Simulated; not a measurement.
Reactions of `Cl[SiH2]CI`.

Program: an electronic-structure code. Geometries: PBE0-D4/def2-TZVP. ΔE: electronic, gas phase. CCSD(T)/CBS is the MP2 limit (def2-TZVPP, def2-QZVPP) plus CCSD(T) − MP2 in def2-TZVPP, frozen cores. This one scheme is used for every species. Functionals use def2-TZVPP. B3LYP here is the variant with VWN-RPA as its local correlation; programs differ in this. Elements past krypton have def2 core potentials. For I, Sn outer-core shells are correlated without core-valence functions, which leaves a few kJ/mol of doubt a bond. One conformer a species, not always the lowest.

| reaction | CCSD(T)/CBS(def2) (kJ/mol) |
| --- | --- |
| `Cl[SiH2]CI` + BH₃ → `B[SiH2]Cl` + `CI` | ? |
| `Cl[SiH2]CI` + HI → `ICI` + `[SiH3]Cl` | 60 |
| `Cl[SiH2]CI` + silanol → `[SiH3]OCI` + `[SiH3]Cl` | 91 |
| `Cl[SiH2]CI` + `[OH][SnH3]` → `Cl[SiH2][O][SnH3]` + `CI` | -130 |
| `Cl[SiH2]CI` + `F[Si](S)(Cl)Cl` → `F[Si](Cl)(Cl)S[SiH2]Cl` + `CI` | -63 |
| `Cl[SiH2]CI` + `[NH2][AlH2]` → `[AlH2][NH][SiH2]Cl` + `CI` | -68 |
| `Cl[SiH2]CI` + `S[SiH2]Cl` → `Cl[SiH2]S[SiH2]Cl` + `CI` | -65 |
| `Cl[SiH2]CI` + `BN` → `BN[SiH2]Cl` + `CI` | ? |
| `Cl[SiH2]CI` + H₂O → `OC[SiH2]Cl` + HI | ? |
| `Cl[SiH2]CI` + silanol → `[SiH3]OC[SiH2]Cl` + HI | 68 |

Fill in the missing values. (An estimate is asked.)

The program gave: `Cl[SiH2]CI` + BH₃ → `B[SiH2]Cl` + `CI`: +20.3 kJ/mol; `Cl[SiH2]CI` + `BN` → `BN[SiH2]Cl` + `CI`: -48.4 kJ/mol; `Cl[SiH2]CI` + H₂O → `OC[SiH2]Cl` + HI: +73.7 kJ/mol.

Largest T1 diagnostic: 0.014, for `[OH][SnH3]`.

Wall-clock times of runs on species here (2 to 12 atoms): PBE0-D4/def2-TZVPP single point (22 runs), 0.2 to 9 s each on 2 to 4 threads, plus one NVIDIA H100 GPU for one of the runs; CCSD(T)/def2-QZVPP single point (9 runs), 1.4 s to 1.9 min each on 2 to 4 threads, plus one NVIDIA H100 GPU for one of the runs. They ran on various AMD EPYC, Arm Neoverse and Intel Xeon processors (where recorded). Some hosts and some GPUs were shared, and the program was a development build.
